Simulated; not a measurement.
Reaction (ligand exchange at the Si–C bond): `N[SiH2]C(O)=[Se]` + `O[AsH2]` → `N[SiH2][AsH]O` + `OC=[Se]`

Computed with an electronic-structure code on PBE0-D4/def2-TZVP structures; ΔE is electronic, products minus reactants. CCSD(T)/CBS is the MP2 limit (def2-TZVPP, def2-QZVPP) plus CCSD(T) − MP2 in def2-TZVPP, frozen cores. DFT in def2-TZVPP. B3LYP here is the variant with VWN-RPA as its local correlation; programs differ in this. For As, Se outer-core shells are correlated without core-valence functions, which leaves a few kJ/mol of doubt a bond. Scalar relativity is left out up to krypton. One conformer a species, not always the lowest.

Question: Is it downhill or uphill in electronic energy at CCSD(T)/CBS, and by how much? (An estimate is asked.)

Answer: the program gave: Uphill: ΔE = +4.7 kJ/mol.

Question: What do these levels give: revPBE-D4, BLYP, PBE0, B3LYP, r2SCAN0, MP2/def2-TZVPP? (Best estimate.)

Answer: Computed: revPBE-D4 -1.1, BLYP -2.4, PBE0 -2.3, B3LYP -0.4, r2SCAN0 2.2, MP2/def2-TZVPP 6.3 kJ/mol.

Largest T1 diagnostic among the species: 0.017.

At CCSD(T), def2-SVP lies +8.5 kJ/mol from the extrapolated value and def2-TZVPP +1.2 kJ/mol. The D4 term adds +3.2 kJ/mol with B3LYP and +1.6 kJ/mol with PBE0; it sums over pairs of atoms, weighted by their polarisabilities, and B3LYP, whose exchange is more repulsive, gets the larger term.

Wall-clock times of runs on species here (5 to 10 atoms): revPBE-D4/def2-TZVPP single point (4 runs), 0.9 to 2.3 s each; PBE0-D4/def2-TZVPP single point (4 runs), 1.1 to 3.9 s each; PBE0-D4/def2-TZVP relaxation (4 runs), 8 to 81 s each; CCSD(T)/def2-TZVPP single point (4 runs), 9 s to 4.1 min each. They ran on 2 to 4 threads of Arm Neoverse V1 or Arm Neoverse V2. The hosts were shared, so the times are rough. The program was a development build.
